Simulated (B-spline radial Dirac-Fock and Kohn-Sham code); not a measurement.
# Characteristic X-ray lines: Fm⁷⁰⁺

System: fermium as Fm⁷⁰⁺, [Ar] 3d10 4s2.

Level of theory: Dirac-Fock energy differences between relaxed states, corrected for Breit and QED terms; a radial finite-basis atomic code. A line energy is the difference of two single-hole energies; the list is a selection of electric-dipole transitions between resolved j subshells. Correlation energy is missing from these numbers.

| line | energy (keV) | wavelength (Å) |
| --- | --- | --- |
| K-M3 | 136.941 | 0.090539 |
| K-M2 | 135.499 | 0.091502 |
| K-L3 | 121.176 | 0.10232 |
| K-L2 | 115.370 | 0.10747 |
| L2-N1 | 25.637 | 0.48361 |
| L1-M3 | 22.492 | 0.55124 |
| L2-M4 | 22.161 | 0.55947 |
| L1-M2 | 21.050 | 0.58900 |
| L3-N1 | 19.830 | 0.62522 |
| L2-M1 | 19.721 | 0.62868 |
| L3-M5 | 16.633 | 0.74540 |
| L3-M4 | 16.354 | 0.75812 |
| L3-M1 | 13.914 | 0.89105 |

Values without a named source are computed, but for edge energies of neutral atoms, which are taken from tables.
